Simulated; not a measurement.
Input:

Input:
```yaml
crystal:
  periodic: [false, false, false]
  atoms:
    - {symbol: S, position_ang: [-0.00363453, -0.14274570, -1.42474196]}
    - {symbol: H, position_ang: [0.98044135, 0.77796694, -1.50922476]}
    - {symbol: H, position_ang: [-0.97661241, 0.79001560, -1.50559534]}
    - {symbol: S, position_ang: [0.00497619, 0.14272871, 1.42473961]}
    - {symbol: H, position_ang: [0.96571839, -0.80260516, 1.50581212]}
    - {symbol: H, position_ang: [-0.99101385, -0.76510562, 1.50904562]}
basis:
  gaussian:
    orbitals: def2-TZVPD
hamiltonian:
  xc: {name: BHLYP}
total_charge: 2
```

### Question
Which total energy does the run end on?

### Answer
-797.90125 Eh (BHLYP/def2-TZVPD). The basis has 128 functions.

This state (charge 2, singlet) is run at the relaxed geometry of the species with charge 1 and multiplicity 2.
